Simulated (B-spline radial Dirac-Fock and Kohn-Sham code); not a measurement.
Binding energies of Es⁹⁵⁺ at several levels of theory

System: Es⁹⁵⁺ in the configuration 1s2 2s2.

The density-functional columns are spherical, spin-unpolarised Dirac-Kohn-Sham results without Breit or QED terms: −ε is minus the orbital energy of the initial state and ΔSCF the difference of two total energies. The reference in the last column comes from multi-electron Dirac-Fock with separately optimised hole states, Breit and Lamb-shift corrections added in first order. All numbers are from a radial B-spline solver, in eV; a selection of levels is shown. The Kohn-Sham columns are given as differences from the reference. For the 1s level of heavy atoms much of the gap between ΔSCF and the reference is the Breit and QED part, -807.7 eV here; for other levels the error of the functional can be larger.

```tsv
level	LDA −ε − DF	LDA ΔSCF − DF	Dirac-Fock
K	-133.6	+831.0	152879.1
L1	-88.7	+143.0	38929.2
```

For the outermost level NIST gives 38900 ± 400 eV (theoretical); the differences from it are LDA −ε -59.48, LDA ΔSCF +172.26, Dirac-Fock +29.23 eV.

Values without a named source are computed, but for edge energies of neutral atoms, which are taken from tables.
